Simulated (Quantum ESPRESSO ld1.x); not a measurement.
The terbium ion Tb21+, configuration [Kr] 4d8.

Calculated with ld1.x of Quantum ESPRESSO 7.5: scalar-relativistic Kohn-Sham, PBE, spin-unpolarised, spherical densities, point nucleus.

Energy parts (hartree):
| part | energy |
|---|---|
| total | -11535.563 |
| kinetic | 12431.080 |
| electron-nucleus | -27212.993 |
| Hartree | 3479.986 |
| exchange-correlation | -233.635 |

Orbitals (lengths in bohr, moments of r in powers of bohr; r(90%) holds 90 % of the orbital's charge):
| orbital | occ. | eigenvalue (hartree) | <r^2> | r(90%) | <1/r> |
|---|---|---|---|---|---|
| 1s | 2 | -1927.49 | 0.0006315 | 0.0389 | 73.12 |
| 2s | 2 | -337.616 | 0.009889 | 0.142 | 16.97 |
| 2p | 6 | -302.380 | 0.007990 | 0.132 | 15.80 |
| 3s | 2 | -91.6919 | 0.06508 | 0.350 | 6.255 |
| 3p | 6 | -80.8241 | 0.06521 | 0.355 | 5.873 |
| 3d | 10 | -66.7215 | 0.05453 | 0.335 | 5.570 |
| 4s | 2 | -33.8430 | 0.2988 | 0.733 | 2.780 |
| 4p | 6 | -30.0502 | 0.3251 | 0.770 | 2.596 |
| 4d | 8 | -24.8793 | 0.3508 | 0.812 | 2.385 |

The highest occupied level is 4d at -677.00 eV. For comparison, the ionisation energy in NIST's Atomic Spectra Database is 690 eV (theoretical). In exact Kohn-Sham theory the highest level is minus the ionisation energy, but local and semilocal functionals leave it too shallow, through self-interaction and a potential that decays too fast; potentials with the right tail come closer. Summed over all electrons, <r^2> = 6.490 bohr^2, which gives a Langevin (diamagnetic) susceptibility term of -5.14 x 10^-6 cm^3/mol.

Run on one thread of a shared host, so times are rough (Intel(R) Xeon(R) Processor @ 2.60GHz): 0.69 s of CPU time, 0.74 s wall, 31 iterations on 2099 mesh points.

Beside tabulated values, note that spin-unpolarised runs miss the spin-polarisation part of the exchange energy of open shells.
